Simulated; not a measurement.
`C[O][AlH][GeH3]` + `O=CO` → `[AlH2][GeH3]` + `COC(=O)O`  (formal exchange of groups at the Al–O bond)

Isolated molecules relaxed with PBE0-D4/def2-TZVP; ΔE leaves out vibrations. CCSD(T)/CBS is the MP2 limit (def2-TZVPP, def2-QZVPP) plus CCSD(T) − MP2 in def2-TZVPP, frozen cores. This one scheme is used for every species. DFT in def2-TZVPP. For Ge outer-core shells are correlated without core-valence functions, which leaves a few kJ/mol of doubt a bond. Scalar relativity is left out up to krypton. One conformer a species, not always the lowest.

CCSD(T)/CBS gives +1.36 eV.

(1) Another level gave +1.39 eV. Which?
A. CCSD/def2-TZVPP
B. MP2/def2-TZVPP
C. r2SCAN/def2-TZVPP
D. PBE0/def2-TZVPP

Largest T1 diagnostic among the species: 0.016.

## Answers

(1) B. MP2/def2-TZVPP 1.39, r2SCAN 1.26, CCSD/def2-TZVPP 1.31, PBE0 1.21 eV.

In def2-TZVPP, CCSD(T) changes the Hartree–Fock value by +0.14 eV (the triples alone add +0.01 eV) and MP2 changes it by +0.21 eV. From PBE to PBE0 (25 % exact exchange), in def2-TZVPP and without D4, ΔE moves by −0.06 eV.

CCSD(T)/CBS has its own doubt, a few kJ/mol and more with outer-core shells, so smaller differences from it don't rank the levels.

Wall-clock times of runs on species here (5 to 11 atoms): PBE0-D4/def2-TZVPP single point (4 runs), 1.2 to 3.6 s each on 2 to 4 threads; CCSD(T)/def2-QZVPP single point, 8 min on 2 threads. They ran on various AMD EPYC and Arm Neoverse processors (where recorded). Some hosts were shared with other jobs. The program was a development build.
